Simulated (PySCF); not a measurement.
Isomers of C7H9N, one GFN2-xTB conformer each. Single-point energies are computed at PBE0/def2-SVPD (PySCF, gas phase, no added dispersion term), electronic only.

**Question.** Rank them by PBE0/def2-SVPD energy, lowest first (kJ/mol).
A. `[CH:1]#[C:2][CH2:3][N:4]([CH3:5])[CH2:6][C:7]#[CH:8]` with C2–C3–N4–C5 68°, C3–N4–C6–C7 -62° (N-methyl-di(2-propynyl)-amine)
B. `Nc1cccc(C)c1`
C. `[CH2:1]=[N:2][C@@:3]12[C@H:4]3[CH2:5][C@@H:6]1[C@@H:7]2[CH2:8]3` with C1–N2–C3–C4 0°
D. `[CH3:1][NH:2][c:3]1[cH:4][cH:5][cH:6][cH:7][cH:8]1` with C1–N2–C3–C4 -17° (N-methylaniline)
E. `[CH3:1][CH:2]=[C:3]=[CH:4][C@H:5]([CH3:6])[C:7]#[N:8]` with C3–C4–C5–C6 -130°
F. `[CH3:1][CH2:2][c:3]1[cH:4][cH:5][cH:6][cH:7][n:8]1` with C1–C2–C3–C4 -85° (2-ethylpyridine)
G. `[CH3:1][C:2]1=[CH:3][CH2:4][C@H:5]([C:6]#[N:7])[CH2:8]1` with C2–C3–C4–C5 -9°, C3–C4–C5–C6 136°, C4–C5–C8–C2 -14°, C1–C2–C8–C5 -172°
H. `[H]\[N:8]=[CH:7]/[CH:6]=[CH:5]/[CH:4]=[CH:3]/[CH:2]=[CH2:1]` with C1–C2–C3–C4 180°, C3–C4–C5–C6 180°, C5–C6–C7–N8 180°

**Answer.** B (0.0), F (32.3), D (35.7), G (122.1), H (240.1), E (267.1), C (332.1), A (509.3).

As drawn, the lowest has an aromatic ring and an N–H bond, which the highest lacks; the highest has a C≡C bond, which the lowest lacks. Neighbours about 10 kJ/mol apart or less (CCc1ccccn1 and CNc1ccccc1) can change places with a better method, another conformer or zero-point energy. GFN2-xTB itself gives, in the same order: 0.0, 0.3, 15.3, 96.5, 259.0, 248.4, 208.2, 373.8. Both levels put the same isomer lowest; measured from each level's own lowest isomer, the values differ by up to 135.5 kJ/mol (C#CCN(C)CC#C: 373.8 against 509.3).

**Question.** Which frontier levels, dipoles and rotational constants go with these structures?

**Answer.** 
| SMILES | HOMO (eV, PBE0/def2-SVPD) | LUMO (eV) | dipole (D) | A, B, C (MHz) |
| --- | --- | --- | --- | --- |
| Cc1cccc(N)c1 | -5.85 | 0.03 | 1.49 | 3688, 1818, 1228 |
| CCc1ccccn1 | -7.26 | -0.70 | 1.84 | 4684, 1552, 1287 |
| CNc1ccccc1 | -5.71 | -0.01 | 1.87 | 5052, 1533, 1188 |
| CC1=CC[C@H](C#N)C1 | -7.21 | 0.25 | 4.41 | 4889, 1316, 1119 |
| [H]\N=C/C=C/C=C/C=C | -6.50 | -2.23 | 3.56 | 20354, 575.8, 560.0 |
| CC=C=C[C@H](C)C#N | -7.67 | -0.23 | 4.55 | 4283, 945.3, 820.2 |
| C=N[C@@]12[C@H]3C[C@@H]1[C@@H]2C3 | -6.66 | -0.31 | 1.32 | 4143, 1852, 1811 |
| C#CCN(C)CC#C | -6.68 | 0.46 | 0.61 | 4660, 1124, 1056 |

Cost: 8 timed runs behind this (TDDFT PBE0/def2-SVPD; inputs of 17 atoms) took 38 s to 2 min of wall time each (median 43 s), on one thread of Arm Neoverse V1 or Intel Xeon Platinum 8259CL (where recorded). Some hosts were shared with other jobs, which can slow a run.
